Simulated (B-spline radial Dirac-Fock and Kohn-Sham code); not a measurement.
Calculated with a B-spline atomic structure program, using Dirac-Fock energy differences between relaxed states, corrected for Breit and QED terms. Correlation and solid-state effects are left out.

Question: Identify the element and charge state from the binding energies below (tabulated ground configuration; the least bound level is included).

```
level  binding energy (eV)
   L1               1974.7
   M1                339.0
   M3                259.9
   M4                136.4
   M5                135.2
   N1                65.67
 N2,3                48.87
```

Answer: Kr³⁺: Z = 36 with 33 electrons, [Ar] 3d10 4s2 4p3.

Question: Identify the element and charge state from the binding energies below (tabulated ground configuration; the least bound level is included).

```tsv
level	binding energy (eV)
L2	28267.6
M4	5041.9
N2	1906.4
N5	1086.1
N7	636.7
O5	162.2
Q1	11.83
```

Answer: No⁺: Z = 102 with 101 electrons, [Rn] 5f14 7s1.

Question: An atom or ion in its tabulated ground configuration has these computed binding energies (the last is its least bound level). Which is it?

| level | binding energy (eV) |
| --- | --- |
| 2s | 5520.5 |
| 2p1/2 | 5202.0 |
| 2p3/2 | 4952.1 |
| 3s | 1697.0 |
| 3p1/2 | 1567.1 |
| 3p3/2 | 1517.2 |
| 3d | 1293.0 |

Answer: Sb²⁴⁺: Z = 51 with 27 electrons, [Ar] 3d9.

Question: An atom or ion in its tabulated ground configuration has these computed binding energies (the last is its least bound level). Which is it?

```tsv
level	binding energy (eV)
K	101174.5
L1	20818.2
L2	20099.8
M2	6807.3
M4	5667.2
M5	5532.8
N2,3	3083.0
```

Answer: Rn⁵¹⁺: Z = 86 with 35 electrons, [Ar] 3d10 4s2 4p5. The hydrogen-like estimate √(E/Ry) = 86.2 for the K level lies 0.2 above Z (screening lowers it, relativity raises it); the outermost level, at 3083.0 eV, fixes the charge.
